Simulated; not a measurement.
All-electron atom: Np2+ in [Hg] 5f5 6p5.75 6f0.25 (fractional occupations, a model configuration). Method: scalar-relativistic Kohn-Sham, LDA (Slater exchange, VWN5 correlation), spin-polarised, spherical densities, point nucleus; open shells are filled with parallel spins first (spin-orbit coupling, left out, can overturn this in heavy ions); computed with a radial shooting solver on a logarithmic mesh with Libxc functionals.

Local quantities along the radius. ELF = 1/(1 + alpha^2) is the electron localisation function; alpha = (tau - tau_W)/tau_unif compares the Pauli kinetic energy density with that of the uniform gas (summed over spins). tau is taken from the large components.

```
   r/bohr * ELF (the largest magnitude, 1, reaches the edge; | marks zero)
 0.000539 |                                                      *
0.0007543 |                                                      *
 0.001055 |                                                      *
 0.001477 |                                                      *
 0.002067 |                                                      *
 0.002892 |                                                      *
 0.004079 |                                                      *
 0.005709 |                                                     *
 0.007988 |                                                   *
  0.01118 |                                        *
  0.01564 |                      *
  0.02189 |                   *
  0.03063 |                                  *
  0.04286 |                                        *
  0.05998 |                         *
  0.08393 |                     *
   0.1184 |                                     *
   0.1657 |                        *
   0.2318 |                       *
   0.3244 |                                      *
   0.4539 |                    *
   0.6352 |                            *
   0.8889 |                              *
    1.244 |                      *
    1.741 |                               *
    2.436 |                    *
    3.408 | *
    4.808 *
    6.728 *
    9.414 *
    13.17 *
```

On this mesh the ELF has minima near r = 0.019, 0.071, 0.20, 0.54, 1.2 bohr, which separate the shells, and maxima near 0.043 (0.74), 0.12 (0.70), 0.32 (0.72), 0.75 (0.65), 1.7 (0.59).

Timing: the calculation behind this took 0.46 s (wall time) on one thread (processor not recorded).
